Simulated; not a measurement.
The lawrencium ion Lr88+, 15 electrons, occupied as [He] 2s2 2p5 3s2 3p4 (not the ground configuration). Calculated with a radial shooting solver on a logarithmic mesh with Libxc functionals: Dirac Kohn-Sham, exchange-only B88, spin-unpolarised, spherical densities, finite nucleus; open shells are shared between the two j in proportion to 2j + 1; Fermi nuclear charge, rms radius 5.95 fm (estimated from 0.836 A^(1/3) + 0.57 fm).

Unscreened Slater integrals over Kohn-Sham orbitals (cm^-1). Large and small components are both included.

| integral | value |
|---|---|
| F0(3p3/2,3p3/2) | 1588300 |
| F2(3p3/2,3p3/2) | 777530 |
| F0(3p3/2,3p1/2) | 1701400 |
| G2(3p3/2,3p1/2) | 743070 |
| F0(3p3/2,3s1/2) | 1641200 |
| G1(3p3/2,3s1/2) | 1034800 |
| F0(3p3/2,2p3/2) | 2104400 |
| F2(3p3/2,2p3/2) | 569900 |
| G0(3p3/2,2p3/2) | 234140 |
| G2(3p3/2,2p3/2) | 255380 |
| F0(3p1/2,3p1/2) | 1858300 |
| F0(3p1/2,3s1/2) | 1772600 |
| G1(3p1/2,3s1/2) | 1050700 |
| F0(3p1/2,2p3/2) | 2384400 |
| G2(3p1/2,2p3/2) | 277530 |
| F0(3s1/2,3s1/2) | 1706800 |
| F0(3s1/2,2p3/2) | 2206000 |
| G1(3s1/2,2p3/2) | 236280 |
| F0(2p3/2,2p3/2) | 4139200 |
| F2(2p3/2,2p3/2) | 1961700 |

Time and hardware: the run behind this needed 0.05 s of wall time on one thread (processor not recorded).
